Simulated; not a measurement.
Reactions of `B[AsH]N`.

Gas-phase electronic energies from the program, PBE0-D4/def2-TZVP geometries. CBS: MP2 limit from def2 TZ/QZ plus the TZ coupled-cluster correction, frozen cores. This one scheme is used for every species, atoms too. Open shells (•) are unrestricted, without spin–orbit coupling. Spin–orbit coupling would lower the free atoms: a little for B. def2 core potentials past Kr. Bonds to As, Te are less sure, by a few kJ/mol each and by 10 to 20 or more in all where they break to atoms, as the def2 sets lack core-valence functions. Scalar relativity is left out up to krypton. One conformer a species, not always the lowest.

(1) Order these by ΔE at CCSD(T)/CBS, lowest first. (An estimate is asked.)
A. `B[AsH]N` + H₂O → `N[AsH]O` + BH₃
B. `B[AsH]N` + `CNBCl` → `CN[AsH]N` + `BBCl`
C. `B[AsH]N` → As• + B• + 5 H• + N•
D. `B[AsH]N` + H₂Te → `N[AsH][TeH]` + BH₃
E. `B[AsH]N` + `OCBF` → `BCBF` + `N[AsH]O`
F. `B[AsH]N` + H₂ → `B[AsH2]` + NH₃
G. `B[AsH]N` + SiH₄ → `N[AsH][SiH3]` + BH₃
H. `B[AsH]N` + CH₃OH → `B[AsH]CO` + NH₃

Largest T1 diagnostic: 0.014, for `B[AsH]N`.

## Answers

(1) E (-1.16 eV), F (-0.71 eV), D (-0.43 eV), H (-0.16 eV), G (+0.02 eV), A (+0.20 eV), B (+2.04 eV), C (+24.59 eV).

Wall-clock times of runs on species here (2 to 11 atoms): PBE0-D4/def2-TZVP relaxation (18 runs), 0.15 to 47 s each; PBE0-D4/def2-TZVP vibrational analysis (17 runs), 0.15 s to 2.5 min each. They ran on 2 to 4 threads of various AMD EPYC and Arm Neoverse processors (where recorded). Some hosts were shared, so the times are rough. The program was a development build.
